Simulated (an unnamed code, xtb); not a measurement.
Pulling on the Se3–H4 bond in FHSeTe (SMILES F[Te][SeH]) (multiplicity 1 held, fragments rigid). Energies count from the point at 1.477 Å.
Geometry at that point (charge 0, multiplicity 1):
```xyz
4

Te     0.42184     0.29812     0.73234
F      1.58576     1.33129    -0.42384
Se    -1.05810    -0.75106    -0.97162
H     -0.23198    -1.94799    -1.23184
```

| level | energy at R = 4.728 Å (eV) | cost |
|---|---|---|
| GFN2-xTB | 3.080 | - |
| R-HF/def2-SVP | 6.971 | - |
| U-HF/def2-SVP | 2.264 | - |
| R-MP2/def2-SVP | 3.395 | - |
| U-MP2/def2-SVP | 2.864 | - |
| R-SCS-MP2/def2-SVP | 2.905 | - |
| U-SCS-MP2/def2-SVP | 2.943 | - |
| R-CCSD/def2-SVP | 3.568 | - |
| U-CCSD/def2-SVP | 2.827 | - |
| R-CCSD(T)/def2-SVP | 2.379 | - |
| U-CCSD(T)/def2-SVP | 2.787 | - |
| CASSCF(4,3)/def2-SVP | 2.848 | - |
| SC-NEVPT2 on CASSCF(4,3)/def2-SVP | 2.844 | ×1 |
| FIC-NEVPT4(SD) on CASSCF(4,3)/def2-SVP | 2.913 | ×1 |
| FIC-MRCISD on CASSCF(4,3)/def2-SVP | 2.978 | - |
| FIC-MRCISD+Q on CASSCF(4,3)/def2-SVP | 2.938 | ×1 |

The rows run from 2.264 (U-HF/def2-SVP) to 6.971 eV (R-HF/def2-SVP). In def2-SVP the value moves U-HF 2.264, U-MP2 2.864, U-CCSD 2.827, U-CCSD(T) 2.787, a shift of 0.523 from U-HF to U-CCSD(T). With the bond pulled this far, restricted coupled cluster fails: R-CCSD ends too high (3.568 eV) and R-CCSD(T) too low (2.379 eV) beside the multireference rows (2.844 to 2.978 eV), so neither value is the bond's true energy.

R- and RO- levels are restricted; in cc, def2 and unpolarised 6-31G sets they are followed outwards from rest. Unrestricted levels (U-) break spin symmetry where that is lower. Active spaces are followed from a long bond inwards. Curves can end on different states.

Correlated levels freeze the cores. Filled d and f shells under p-block atoms count as core.

Doubts at one or more of the structures used: a restricted determinant that unrestricted orbitals would lower (R-HF/def2-SVP, R-MP2/def2-SVP, R-SCS-MP2/def2-SVP, R-CCSD/def2-SVP, R-CCSD(T)/def2-SVP); a spin-contaminated determinant (U-HF/def2-SVP, U-MP2/def2-SVP, U-SCS-MP2/def2-SVP, U-CCSD/def2-SVP, U-CCSD(T)/def2-SVP); other coupled-cluster roots lie near (R-CCSD/def2-SVP, R-CCSD(T)/def2-SVP); active orbitals that take no part (CASSCF(4,3)/def2-SVP, SC-NEVPT2 on CASSCF(4,3)/def2-SVP, FIC-NEVPT4(SD) on CASSCF(4,3)/def2-SVP, FIC-MRCISD on CASSCF(4,3)/def2-SVP, FIC-MRCISD+Q on CASSCF(4,3)/def2-SVP).

Run with the unnamed code (Gaussian basis) for Hartree–Fock, density functionals and correlated methods; xtb for the GFN methods. Values without a source in brackets are computed. In def2 rows elements past Kr take small-core potentials, without spin–orbit coupling. The GFN methods have no spin term and hold the electronic entropy of 300 K.

Costs are rough ratios of core time to FIC-NEVPT4(SD) on CASSCF(4,3)/def2-SVP (about 8 s over the structures, on one shared machine); a dash marks a level with no comparable run of its own.

The unnamed code is an electronic-structure program.
